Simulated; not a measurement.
A geometry relaxed with PBE0-D3(BJ)/def2-TZVP, charge 0, multiplicity 3:

```xyz
8

O      1.7012     0.7957    -0.6763
C      1.9679    -0.1182     0.0760
Si     0.4705    -1.0005     0.8256
Si    -1.4714     0.0295    -0.0013
H      3.0172    -0.3965     0.2910
H     -2.6323    -0.6832     0.5937
H     -1.5350    -0.0857    -1.4813
H     -1.5182     1.4588     0.4023
```

Write the SMILES and the bond lengths and angles.

`O=C[Si][SiH3]`
Bonded distances (Å): O1–C2 1.213, C2–Si3 1.893, C2–H5 1.107, Si3–Si4 2.349, Si4–H6 1.486, Si4–H7 1.486, Si4–H8 1.486. Angles (°): O1–C2–Si3 115.0, O1–C2–H5 121.2, Si3–C2–H5 123.8, C2–Si3–Si4 108.1, Si3–Si4–H6 107.1, Si3–Si4–H7 110.6, Si3–Si4–H8 110.6, H6–Si4–H7 109.2, H6–Si4–H8 109.1, H7–Si4–H8 110.1.
